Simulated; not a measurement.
The numbers below are computed, except where a source is named.
Correlation energies from several functionals, in hartree. Species: At2+ [Hg] 6p3; Cu [Ar] 3d10 4s1. Code: a radial shooting solver on a logarithmic mesh with Libxc functionals. Model: non-relativistic Kohn-Sham, LDA (Slater exchange, Perdew-Wang correlation), spin-polarised, spherical densities, point nucleus. Every spin shell is full or empty, so the densities are truly spherical. Functionals are evaluated on that one density, not self-consistently.

functional     At2+       Cu
PW92        -8.7636  -2.5436
PZ          -8.7701  -2.5387
Chachiyo    -8.6692  -2.5035
PBEsol      -5.7776  -1.5387
P86         -5.8021  -1.5239
revTPSS     -5.2011  -1.3660
SCAN        -5.1941  -1.3652
r2SCAN      -5.2126  -1.3727
B95         -6.4295  -1.5985

Run times: of two timed runs behind this, the shorter took 0.19 s of wall time and the longer 0.29 s, on one thread (processor not recorded).
